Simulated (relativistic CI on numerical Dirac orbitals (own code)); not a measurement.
# Sensitivity of the levels of Lr³¹⁺ to α and to the nuclear radius

Computed by Dirac-Coulomb-Breit CI, KLI orbitals optimised for each configuration, derivatives by finite differences, unscaled Slater integrals, QED left out (own radial code, finite nucleus).

CI space (outside the closed core [Kr] 4d10 4f14 5s2): 5p6.5d4, 5p6.5d3.5f, 5p5.5d5, 5p6.5d2.5f2, 5p6.5d2.6s2. Levels of other configurations are missing.

With x = (α/α₀)² − 1 an excitation energy changes as ω = ω₀ + qx; K = 2q/ω₀ is the relative enhancement. Terms are leading LS components, so labels can repeat. The field-shift factor is F = δν/δ⟨r²⟩ for the transition from the lowest level.

Lowest level 5p6.5d4 3P_0.

| Level | ω₀ (cm⁻¹) | q (cm⁻¹) | K | F (GHz/fm²) |
| --- | --- | --- | --- | --- |
| 5p6.5d4 5D_1 | 163554 | 188000 | 2.3 | 37.7 |
| 5p6.5d4 3F_4 | 196402 | 187400 | 1.91 | 39.3 |
| 5p6.5d4 5D_2 | 200599 | 193800 | 1.93 | 40.6 |
| 5p6.5d4 3F_3 | 208769 | 191600 | 1.84 | 40.7 |
| 5p6.5d4 5D_0 | 348197 | 374800 | 2.15 | 76.5 |
| 5p6.5d4 5D_2 | 349465 | 369600 | 2.12 | 75.6 |
| 5p6.5d4 3H_4 | 358797 | 376100 | 2.1 | 77.1 |
| 5p6.5d4 5D_3 | 361294 | 376000 | 2.08 | 77.2 |
| 5p6.5d4 3H_5 | 374303 | 373900 | 2 | 77.5 |
| 5p6.5d4 3D_1 | 381472 | 377800 | 1.98 | 78.6 |
| 5p6.5d4 1I_6 | 384203 | 374200 | 1.95 | 78.1 |
| 5p6.5d4 3F_3 | 390478 | 372400 | 1.91 | 78.2 |
| 5p6.5d4 3G_4 | 394449 | 375800 | 1.91 | 79 |

At this charge energies of transitions that change n are usually good to better than 1 %, and those within a shell (Δn = 0) to a few per cent. Terms inside the open d or f shell come out 10 to 20 % too wide with unscaled integrals.
